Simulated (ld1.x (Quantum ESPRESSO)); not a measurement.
Transferability test, ultrasoft potential for curium

ld1.x (Quantum ESPRESSO) 7.5 input, shortened:

```
&input
   title='Cm', zed=96., rel=1, dft='PBE', iswitch=3,
   config='[Rn] 5f7 6d0 7s0 7p0'
 /
 &inputp
   pseudotype=3, tm=.true., lloc=-2, rcloc=3.04,
   nlcc=.false.,
   which_augfun='PSQ', rmatch_augfun=1.00
 /
8
6S  1  0   2.00   0.00  1.70  1.85  0.0
7S  2  0   0.00   0.00  1.70  1.85  0.0
6P  2  1   6.00   0.00  2.05  2.30  0.0
7P  3  1   0.00   0.00  2.05  2.30  0.0
6D  3  2   0.00   0.00  2.60  2.80  0.0
6D  3  2   0.00  -0.25  2.60  2.80  0.0
5F  4  3   7.00   0.00  1.00  1.20  0.0
5F  4  3   0.00  -1.60  1.00  1.20  0.0
 &test
   configts(1)='5f7 6s2 6p6 6d0 7s0 7p0'
 /
```

Energies are relative to the spin-unpolarised reference configuration 5f7 6s2 6p6 6d0 7s0 7p0; without spin polarisation the order of configurations can differ from experiment.

```csv
valence configuration,charge,ΔE all-electron (eV),error AE − PS (meV)
5f7 6s2 6p6 6d1 7s2 7p0,0,-38.710,+19
5f7 6s2 6p6 6d1 7s0 7p0,+2,-18.737,-23
5f8 6s2 6p6 6d0 7s1 7p0,+1,-35.698,-70
5f7 6s2 6p6 6d1 7s0 7p2,0,-31.371,-5.6
5f7 6s1 6p6 6d1 7s2 7p0,+1,22.635,-162
```

Problem. What are ΔE and the potential's error for 5f7 6s2 6p6 6d1 7s1 7p0?

Solution. ΔE = -31.569 eV all-electron; the error (AE − PS) is +2.7 meV.

Problem. What are ΔE and the potential's error for 5f6 6s2 6p6 6d2 7s1 7p0?

Solution. ΔE = -24.745 eV all-electron; the error (AE − PS) is -127 meV.

Run time: the run behind this took 3.6 s on one thread (processor not recorded).
